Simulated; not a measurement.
A set of 12 reactions (substitution), with CCSD(T)/CBS values in kJ/mol:

| reaction | ΔE |
| --- | --- |
| `CCC[S][AlH2]` + CH₃NH₂ → `CCCNC` + `[AlH2][SH]` | 9.2 |
| `CCOB(C)F` + `O=COCO` → `COCOC=O` + `CCOBF` | 107.9 |
| `CC[O][InH2]` + `C[O][GeH]([OH])[Cl]` → `C[O][GeH]([Cl])[O]C` + `C[O][InH2]` | 65.9 |
| `CC(Cl)CCl` + H₂Te → `ClC[TeH]` + `CCCl` | 21.6 |
| `CB1O[SiH]1N` + `N[SiH](O)Cl` → `CO[SiH](N)Cl` + `N[SiH]1BO1` | 114.6 |
| `N[CH]([AlH2])[SiH3]` + CH₃NH₂ → `CNC(N)[SiH3]` + `[AlH3]` | 51.2 |
| `BC(C)Cl` + `O[SiH](O)[SiH3]` → `CO[SiH](O)[SiH3]` + `BCCl` | 76.9 |
| `N#CC(N)O[SiH3]` + H–F → `NC(F)O[SiH3]` + `C#N` | -5.5 |
| `FC(F)(F)[SeH]` + `C[SiH2]O` → `C[SiH2]OC(F)(F)F` + H₂Se | -44.3 |
| `CSB(C)N` + `SBCl` → `CSBCl` + `CB(N)S` | -4.9 |
| `C=CCCO` + `OBO` → `C=COBO` + `CCO` | 47.1 |
| `FC(F)(F)S` + `C=CCS` → `C=CCSC(F)(F)F` + H₂S | -17.1 |

Gas-phase electronic energies from the program, PBE0-D4/def2-TZVP geometries. CCSD(T)/CBS is the MP2 limit (def2-TZVPP, def2-QZVPP) plus CCSD(T) − MP2 in def2-TZVPP, frozen cores. This one scheme is used for every species. DFT in def2-TZVPP. Elements past krypton have def2 core potentials. For Ge, In, Se, Te outer-core shells are correlated without core-valence functions, which leaves a few kJ/mol of doubt a bond. Scalar relativity is left out up to krypton. One conformer a species, not always the lowest. Close contacts that the SMILES don't draw, and that count in the energies: Cl···B 2.13 Å in `BC(C)Cl`.

(1) Give the mean, mean absolute and largest difference (level minus CCSD(T)/CBS, kJ/mol) for: PBE-D4, PBE0-D4, ωB97X-V, r2SCAN, PBE0, HF/def2-TZVPP, MP2/def2-TZVPP, SCS-MP2/def2-TZVPP, CCSD/def2-TZVPP, CCSD(T)/def2-TZVPP, HF/def2-QZVPP, SCS-MP2/def2-QZVPP, MP2/CBS(def2), CCSD/CBS(def2). (Best estimate.)

The largest T1 diagnostic in the set is 0.017, for `C[O][InH2]` (customary mark 0.02).

CCSD(T)/CBS is a level of theory with its own doubt, and the functionals carry their triple-zeta basis error, so these figures describe this set and don't rank the functionals.

Answers

(1) Computed: 
| level | mean | mean absolute | largest |
| --- | --- | --- | --- |
| PBE-D4 | -0.5 | 3.2 | -9.2 |
| PBE0-D4 | -0.5 | 2.0 | -5.8 |
| ωB97X-V | -5.1 | 6.1 | -12.6 |
| r2SCAN | -1.4 | 3.5 | -12.1 |
| PBE0 | -0.8 | 2.8 | -8.4 |
| HF/def2-TZVPP | -11.9 | 14.0 | -37.5 |
| MP2/def2-TZVPP | 2.0 | 2.3 | 7.8 |
| SCS-MP2/def2-TZVPP | -2.2 | 2.8 | -6.6 |
| CCSD/def2-TZVPP | -3.0 | 4.4 | -9.0 |
| CCSD(T)/def2-TZVPP | -1.8 | 3.0 | 6.4 |
| HF/def2-QZVPP | -12.1 | 14.0 | -38.2 |
| SCS-MP2/def2-QZVPP | -1.1 | 2.0 | -5.4 |
| MP2/CBS(def2) | 3.8 | 4.4 | 9.0 |
| CCSD/CBS(def2) | -1.1 | 1.6 | -6.4 |

Wall-clock times of runs on species here (2 to 16 atoms): PBE-D4/def2-TZVPP single point (47 runs), 0.2 to 7 s each on 2 to 4 threads, plus one NVIDIA H100 GPU for 4 of the runs; wB97X-V/def2-TZVPP single point (47 runs), 0.4 to 17 s each on 2 to 4 threads, plus one NVIDIA H100 GPU for 4 of the runs; PBE0-D4/def2-TZVP relaxation (47 runs), 0.6 to 87 s each on 2 to 4 threads, plus one NVIDIA H100 GPU for 5 of the runs; PBE0-D4/def2-TZVP vibrational analysis (36 runs), 1.2 s to 5.3 min each on 2 to 4 threads, plus one NVIDIA H100 GPU for one of the runs. They ran on various AMD EPYC, Arm Neoverse and Intel Xeon processors (where recorded). Some hosts and some GPUs were shared, so the times are rough. The program was a development build.
